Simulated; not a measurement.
CH3NOSi, SMILES `O=C=N[SiH3]`. Total charge 0; spin multiplicity 1.

```xyz
7

O    -0.0544    0.3052    3.0131
C    -0.0331    0.1883    1.8541
N    -0.0112    0.0690    0.6698
Si    0.0184   -0.1041   -1.0264
H    -0.8797    0.9093   -1.6278
H    -0.4458   -1.4666   -1.3778
H     1.4058    0.0989   -1.5051
```

(1) What are the harmonic wavenumbers in cm⁻¹ at PBE0-D4/def2-TZVP (finite differences of forces, unscaled)? (Best estimate.)

Answers

(1) The calculation gave: 10i, 10i, 608, 631, 632, 711, 711, 948, 948, 960, 1533, 2246, 2251, 2251, 2440.

Wall-clock times of runs on this molecule (7 atoms): PBE0-D4/def2-TZVP relaxation, 12 s; PBE0-D4/def2-TZVP vibrational analysis, 55 s. They ran on 2 threads (processor not recorded). The program was a development build.
